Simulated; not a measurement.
The numbers below are computed, except where a source is named.
All-electron atom: Pb I in [Hg] 6p2 (the NIST ground configuration). Level of theory: Dirac Kohn-Sham, PBE, spin-unpolarised, spherical densities, point nucleus; open shells are shared between the two j in proportion to 2j + 1; speed of light set to 205.554 atomic units (1.5 times the physical value, a model run) (a radial shooting solver on a logarithmic mesh with Libxc functionals).

Unscreened Slater integrals over Kohn-Sham orbitals (cm^-1). Large and small components are both included.

integral          value
F0(6p3/2,6p3/2)   57479
F2(6p3/2,6p3/2)   30121
F0(6p3/2,6p1/2)   59154
G2(6p3/2,6p1/2)   30864
F0(6p3/2,6s1/2)   65624
G1(6p3/2,6s1/2)   39321
F0(6p3/2,5d5/2)   73318
F2(6p3/2,5d5/2)   19309
G1(6p3/2,5d5/2)  6739.7
G3(6p3/2,5d5/2)  5672.3
F0(6p1/2,6p1/2)   61006
F0(6p1/2,6s1/2)   68278
G1(6p1/2,6s1/2)   43263
F0(6p1/2,5d5/2)   77323
G3(6p1/2,5d5/2)  6932.4
F0(6s1/2,6s1/2)   79361
F0(6s1/2,5d5/2)   96289
G2(6s1/2,5d5/2)   16230
F0(5d5/2,5d5/2)  152930
F2(5d5/2,5d5/2)   79653
F4(5d5/2,5d5/2)   53085

Time and hardware: the run behind this needed 0.17 s of wall time on one thread (processor not recorded).
